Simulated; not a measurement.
Reaction (redistribution): `CN[SiH](N)S` + `C[O][Zn][CH3]` → `CN[SiH](C)S` + `C[O][Zn][NH2]`

Computed with an electronic-structure code on PBE0-D4/def2-TZVP structures; ΔE is electronic, products minus reactants. CCSD(T)/CBS adds triple-zeta CCSD(T) − MP2 to the extrapolated MP2 energy (def2 sets, frozen cores). Functionals use def2-TZVPP. B3LYP here is the variant with VWN-RPA as its local correlation; programs differ in this. Scalar relativity is left out up to krypton. One conformer a species, not always the lowest.

```tsv
level	ΔE (kJ/mol)
PBE0-D4	46.7
ωB97M-V	49.0
PBE	45.6
r2SCAN	47.2
B3LYP	49.6
CCSD/def2-TZVPP	45.5
HF/CBS(def2)	48.8
CCSD/CBS(def2)	45.7
```

Q: What does CCSD(T)/CBS give? (Estimate.)

A: Computed: +45.3 kJ/mol. The listed levels differ from it by 1.4, 3.7, 0.3, 1.9, 4.3, 0.2, 3.5, 0.4 kJ/mol.

Largest T1 diagnostic among the species: 0.016.

In def2-TZVPP, CCSD(T) changes the Hartree–Fock value by −4.8 kJ/mol (the triples alone add −0.5 kJ/mol) and MP2 changes it by −3.8 kJ/mol.

CCSD(T)/CBS has its own doubt, a few kJ/mol, so smaller differences from it don't rank the levels.

Wall-clock times of runs on species here (9 to 14 atoms): PBE0-D4/def2-TZVPP single point (4 runs), 0.9 to 9 s each on 2 to 4 threads; CCSD(T)/def2-TZVPP single point (2 runs), 4.1 to 14 min each on 4 threads. They ran on various AMD EPYC and Arm Neoverse processors. The hosts were shared, so the times are rough. The program was a development build.
